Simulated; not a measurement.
Start from `[SiH3][N]([SiH3])[ZnH]` and change one atom or group to get `[CH3][Zn][N]([SiH3])[SiH3]`.

PBE0-D4/def2-TZVP geometries, multiplicity 1. Each molecule was computed in one conformer, which needn't be the lowest.

Scalar relativity is left out up to krypton.

| property | `[SiH3][N]([SiH3])[ZnH]` |
| --- | --- |
| HOMO energy (B3LYP/def2-TZVPP) / eV | -7.22 |
| size of the dipole moment (ωB97M-V/def2-TZVPP) / D | 0.99 |
| LUMO energy (PBE0/def2-TZVPP) / eV | -0.60 |
| HOMO–LUMO gap (ωB97M-V/def2-TZVPP) / eV | 10.56 |
| size of the dipole moment (PBE/def2-TZVPP) / D | 0.95 |
| HOMO–LUMO gap (PBE/def2-TZVPP) / eV | 4.73 |

Q: Give the same properties after the change, and the shifts. (Best estimate.)

A: The calculation gave: 
| property | `[CH3][Zn][N]([SiH3])[SiH3]` | shift |
| --- | --- | --- |
| HOMO energy (B3LYP/def2-TZVPP) / eV | -7.07 | 0.15 |
| size of the dipole moment (ωB97M-V/def2-TZVPP) / D | 1.71 | 0.72 |
| LUMO energy (PBE0/def2-TZVPP) / eV | -0.61 | -0.01 |
| HOMO–LUMO gap (ωB97M-V/def2-TZVPP) / eV | 10.45 | -0.11 |
| size of the dipole moment (PBE/def2-TZVPP) / D | 1.83 | 0.88 |
| HOMO–LUMO gap (PBE/def2-TZVPP) / eV | 4.61 | -0.12 |

Dipoles are sizes alone; their direction can turn.

Positive LUMOs are unbound, so they and the gaps depend on the basis.

B3LYP here is the variant with VWN-RPA as its local correlation; programs differ in this.

Wall times of runs on species here (11 to 14 atoms): PBE0-D4/def2-TZVPP single point (2 runs), 4.3 to 5.5 s each on 2 to 4 threads, plus one NVIDIA H100 GPU for one of the runs; PBE0-D4/def2-TZVP vibrational analysis (2 runs), 2.1 to 2.8 min each on 2 to 4 threads, plus one NVIDIA H100 GPU for one of the runs. They ran on AMD EPYC 7R13 or Arm Neoverse V2. The hosts and some GPUs were shared, so the times are rough. The program was a development build.
